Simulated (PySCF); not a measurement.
Input for PySCF:
```python
from pyscf import gto, scf

mol = gto.Mole()
mol.atom = '''
    Te   -0.074529    0.114079   -1.342960
    Te   -0.011734    0.022716    1.289052
'''
mol.basis = 'def2-svp'
mol.ecp = {'Te': 'def2-svp'}
mol.charge = 0
mol.spin = 2
mol.verbose = 3
mol.build()

mf = scf.UHF(mol)
mf.kernel()
g = mf.nuc_grad_method()
grad = g.kernel()
```

### Question
What dipole moment does HF/def2-SVP, gradient run with PySCF give?

### Answer
0.00 D

### Question
What number of basis functions does HF/def2-SVP, gradient give?

### Answer
52

### Question
Estimate the Mulliken (on the basis functions themselves) charges in atom order that HF/def2-SVP, gradient returns for this input.

### Answer
Te1 0.00, Te2 0.00

### Question
What HOMO energy does HF/def2-SVP, gradient give?

### Answer
-8.39 eV

### Question
Give the <S^2> at the level HF/def2-SVP, gradient.

### Answer
2.033

These values belong to the state on which the SCF converged, which isn't shown to be the lowest.
